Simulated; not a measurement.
Calculated with an electronic-structure code (gas phase, PBE0-D4/def2-TZVP geometries, no zero-point term in ΔE). CBS: MP2 limit from def2 TZ/QZ plus the TZ coupled-cluster correction, frozen cores. Functionals use def2-TZVPP. Elements past krypton have def2 core potentials. For In outer-core shells are correlated without core-valence functions, which leaves a few kJ/mol of doubt a bond. One conformer a species, not always the lowest.

`CC(C)(C)N[Si](Cl)(Cl)Cl` + `[OH][In]([OH])[F]` → `C[O][In]([OH])[F]` + `CC(C)N[Si](Cl)(Cl)Cl`  (substitution at a C–C bond)

```tsv
level	ΔE (kcal/mol)
revPBE-D4	16.6
r2SCANh	15.7
```

Task: What does CCSD(T)/CBS give? (Estimate.)

Result: Computed: +17.6 kcal/mol. The listed levels differ from it by -1.0, -1.9 kcal/mol.

Largest T1 diagnostic among the species: 0.017.

Leaving LDA and LC-ωPBE aside and taking each functional with its dispersion term where it has one, the values, not all of them listed here, spread over 2.9 kcal/mol, from BLYP-D4 to ωB97M-V. LDA lies +4.5 kcal/mol from PBE without D4. At CCSD(T), def2-SVP lies −2.1 kcal/mol from the extrapolated value and def2-TZVPP −0.3 kcal/mol.

CCSD(T)/CBS has its own doubt, a few kJ/mol and more with outer-core shells, so smaller differences from it don't rank the levels.

Wall times of runs on species here: PBE0-D4/def2-TZVP vibrational analysis (3 runs), 67 s to 2.3 min each. They ran on 2 to 4 threads of AMD EPYC 7R13 or Arm Neoverse V1 (where recorded), plus one NVIDIA H100 GPU for one of the runs. Some shared hosts and GPUs; development build.
